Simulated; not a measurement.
The numbers below are computed, except where a source is named.
Species: Bk11+. Configuration: [Hg] 5f4 6p2.

Code: a radial shooting solver on a logarithmic mesh with Libxc functionals. Model: scalar-relativistic Kohn-Sham, PBEsol, spin-polarised, spherical densities, finite nucleus; open shells are filled with parallel spins first (spin-orbit coupling, left out, can overturn this in heavy ions); Fermi nuclear charge, rms radius 5.82 fm (estimated from 0.836 A^(1/3) + 0.57 fm).

Energy parts (hartree):
| part | energy |
|---|---|
| total | -32008.8301 |
| kinetic | 38496.4549 |
| electron-nucleus | -81237.8887 |
| Hartree | 11238.0781 |
| exchange-correlation | -505.4744 |

Orbitals (lengths in bohr, moments of r in powers of bohr; <r^-3> diverges for s and p1/2):
orbital  occ.  eigenvalue (hartree)       <r^4>  <r^-3>
1s up       1             -4858.338   1.472e-07       -
1s down     1             -4858.333   1.472e-07       -
2s up       1             -932.8856  0.00001961       -
2s down     1             -932.8816  0.00001961       -
2p up       3             -761.5698  0.00001888   59670
2p down     3             -761.5645  0.00001887   59670
3s up       1             -244.6021   0.0006897       -
3s down     1             -244.5729   0.0006896       -
3p up       3             -197.6209   0.0008572   14780
3p down     3             -197.5900   0.0008571   14780
3d up       5             -160.0181   0.0006667    1561
3d down     5             -159.9929   0.0006665    1561
4s up       1             -69.18030     0.01354       -
4s down     1             -69.15800     0.01354       -
4p up       3             -53.85041     0.01930    4002
4p down     3             -53.82994     0.01929    4001
4d up       5             -39.54379     0.02383   389.6
4d down     5             -39.52110     0.02379   389.6
4f up       7             -24.81265     0.02506   89.15
4f down     7             -24.78119     0.02496   89.17
5s up       1             -20.84955      0.2230       -
5s down     1             -20.75603      0.2212       -
5p up       3             -15.93960      0.3643    1025
5p down     3             -15.82488      0.3599    1032
5d up       5             -11.04155      0.6517   85.70
5d down     5             -10.90379      0.6398   86.72
5f up       4              -6.38035       1.772   13.17
5f down     0              -6.21088       1.749   13.45
6s up       1              -7.95818       3.365       -
6s down     1              -7.76022       3.394       -
6p up       2              -6.44269       5.767   263.0
6p down     0              -6.25194       5.945   258.8

The highest occupied level is 5f up at -173.62 eV. The spin density at the nucleus is -85.76 e/bohr^3 (1s -7.21, 2s -1.08, 3s -17.77, 4s 17.93, 5s -68.45, 6s -9.19). Summed over all electrons, <r^2> = 26.24 bohr^2, which gives a Langevin (diamagnetic) susceptibility term of -20.8 x 10^-6 cm^3/mol. For comparison, the ionisation energy in NIST's Atomic Spectra Database is 195 eV (theoretical). In exact Kohn-Sham theory the highest level is minus the ionisation energy, but local and semilocal functionals leave it too shallow, through self-interaction and a potential that decays too fast; potentials with the right tail come closer. Spin moment in Bohr magnetons: 6. The density falls to 0.001 e/bohr^3 at r = 2.56 bohr.

Cost: the calculation behind this took 0.33 s (wall time) on one thread (processor not recorded).
